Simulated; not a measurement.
CH$_{6}$FGeNO, SMILES `N[CH2][GeH]([OH])[F]`, relaxed with RKS PBE-D4/def2-SVP from a rough embedded geometry. The force threshold is 0.03 eV/Å; the program also tests the step.

Charge 0, multiplicity 1.

Start:

```xyz
11

N     1.178    1.181   -0.717
C    -0.193    0.809   -0.433
Ge   -0.158   -0.800    0.621
O    -1.769   -1.401    1.006
F     0.741   -0.538    2.108
H     1.579    0.537   -1.436
H     1.113    2.113   -1.284
H    -0.681    1.564    0.136
H    -0.726    0.636   -1.362
H     0.592   -1.936   -0.176
H    -1.677   -2.164    1.535
```

```
step  energy (eV)  largest force (eV/Å)  largest move (Å)
   1  -63878.7068                 2.224             0.000
   2  -63879.0112                 0.815             0.141
   3  -63879.0497                 0.340             0.097
   4  -63879.0602                 0.220             0.052
   5  -63879.0695                 0.199             0.134
   6  -63879.0740                 0.144             0.077
   7  -63879.0776                 0.119             0.073
   8  -63879.0793                 0.102             0.052
   9  -63879.0802                 0.049             0.043
  10  -63879.0805                 0.019             0.029
```

End:

```xyz
11

N     1.156    1.069   -1.021
C    -0.126    0.859   -0.353
Ge   -0.052   -0.812    0.672
O    -1.709   -1.497    0.668
F     0.335   -0.456    2.360
H     1.247    0.446   -1.833
H     1.223    2.025   -1.391
H    -0.277    1.645    0.416
H    -1.046    0.849   -0.990
H     1.020   -1.848    0.227
H    -1.771   -2.281    1.245
```

Run time 16 s (4 threads of an Arm Neoverse V1 on a shared host); peak host memory 0.19 GiB.
